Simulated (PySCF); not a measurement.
## Ac(43+) (actinium, charge +43) across methods

[Kr] 4d10, closed-shell 1S. All numbers are calculated (PySCF 2.14, scalar relativity by spin-free X2C-1e, in an uncontracted even-tempered set (18 s from 5 bohr⁻², ratio 2.5; 14 p from 6.4 bohr⁻², ratio 2.5; 9 d from 6.4 bohr⁻², ratio 2.5; 4 f from 33 bohr⁻², ratio 2.7; 3 g from 49 bohr⁻², ratio 2.7)).

| method | E (hartree) | mean ε 4s (eV) | mean ε 4p (eV) | mean ε 4d (eV) | Σ⟨r²⟩ (bohr²) | ⟨S²⟩ |
| --- | --- | --- | --- | --- | --- | --- |
| PBE0 | -24558.88 | -2928.8 | -2619.0 | -2292.5 | 2.768 | 0.000 |
| r2SCAN | -24559.07 | -2921.4 | -2611.9 | -2286.0 | 2.768 | 0.000 |
| UHF | -24554.54267 | -2982.9 | -2662.8 | -2318.6 | 2.769 | 0.000 |
| PBE | -24559.37 | -2910.0 | -2603.6 | -2283.1 | 2.768 | 0.000 |

Problem. Estimate the same row for LDA.

Solution. E (hartree) = -24543.68; mean ε 4s (eV) = -2907.4; mean ε 4p (eV) = -2602.0; mean ε 4d (eV) = -2282.5; Σ⟨r²⟩ (bohr²) = 2.769; ⟨S²⟩ = 0.000.

Spin-orbit coupling, which splits the p, d and f shells strongly at this Z, is absent.

Run times: 5 timed runs behind this took 1.7 to 10 s of wall time each (median 4.6 s), on 2 threads of Arm Neoverse V1. The hosts were shared with other jobs. Work shared with other runs, such as the integrals, isn't counted.
